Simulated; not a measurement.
Results of a calculation; reference values are marked as such.
Og I, 118 electrons, occupied as [Rn] 5f14 6d10 7s2 7p6 (a chosen configuration; the ground configuration is not known). Level of theory: non-relativistic Kohn-Sham, PBE, spin-polarised, spherical densities, point nucleus; relativity is left out, which matters for an element this heavy (a radial shooting solver on a logarithmic mesh with Libxc functionals).

Radial electron density D(r) = 4 pi r^2 rho(r):

| r (bohr) | D(r) (e/bohr) |
|---|---|
| 0.001105 | 14.13 |
| 0.001286 | 18.35 |
| 0.001509 | 23.97 |
| 0.001771 | 31.03 |
| 0.002078 | 39.76 |
| 0.002419 | 49.72 |
| 0.002839 | 62.05 |
| 0.003332 | 76.13 |
| 0.00391 | 91.59 |
| 0.004552 | 106.9 |
| 0.005342 | 122.7 |
| 0.006268 | 136.7 |
| 0.007356 | 147.4 |
| 0.008564 | 153.5 |
| 0.01005 | 154.9 |
| 0.01179 | 152.2 |
| 0.01384 | 147.9 |
| 0.01624 | 146.1 |
| 0.01891 | 150.7 |
| 0.02219 | 164.7 |
| 0.02604 | 186.8 |
| 0.03056 | 210.7 |
| 0.03557 | 226.6 |
| 0.04174 | 229.4 |
| 0.04899 | 219.4 |
| 0.05749 | 207.7 |
| 0.06692 | 207.6 |
| 0.07853 | 221.8 |
| 0.09216 | 236.2 |
| 0.1082 | 231.0 |
| 0.1259 | 206.1 |
| 0.1478 | 182.0 |
| 0.1734 | 181.5 |
| 0.2035 | 191.9 |
| 0.2369 | 179.5 |
| 0.278 | 134.9 |
| 0.3262 | 91.52 |
| 0.3828 | 81.08 |
| 0.4492 | 90.46 |
| 0.523 | 87.67 |
| 0.6137 | 66.01 |
| 0.7202 | 43.60 |
| 0.8452 | 32.72 |
| 0.9839 | 28.60 |
| 1.155 | 23.08 |
| 1.355 | 15.63 |
| 1.59 | 9.622 |
| 1.851 | 6.620 |
| 2.172 | 5.246 |
| 2.549 | 4.214 |
| 2.992 | 2.974 |
| 3.483 | 1.800 |
| 4.087 | 0.8744 |
| 4.796 | 0.3484 |
| 5.628 | 0.1131 |
| 6.552 | 0.03123 |
| 7.689 | 0.006144 |
| 9.023 | 0.0008786 |

D(r) has 5 maxima, at r = 0.00973, 0.0398, 0.0967, 0.207, 0.475 bohr, and minima at 0.0159, 0.0623, 0.160, 0.371 bohr, inside which lie 1.87, 11.35, 32.01, 61.92 electrons.

Time and hardware: the calculation behind this took 0.41 s of wall time on one thread (processor not recorded).
